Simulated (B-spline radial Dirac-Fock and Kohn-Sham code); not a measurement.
Model: relaxed Dirac-Fock hole states (ΔSCF) with Breit and QED corrections and a finite nucleus. Program: a radial atomic solver. Free atoms and ions in their tabulated ground configurations, energies from the vacuum level.

Question: Order these levels by binding energy, lowest first.
A. Np²⁺ 3d3/2
B. No⁴⁺ 4s
C. Hg²⁺ 3p1/2
D. In⁴⁺ 2p3/2
E. Eu⁺ 3s
F. Rn³⁺ 3p3/2

Answer: E (1816.3 eV), B (2162.1 eV), C (3311.7 eV), F (3576.8 eV), D (3792.2 eV), A (3866.9 eV).

Values without a named source are computed, but for edge energies of neutral atoms, which are taken from tables.
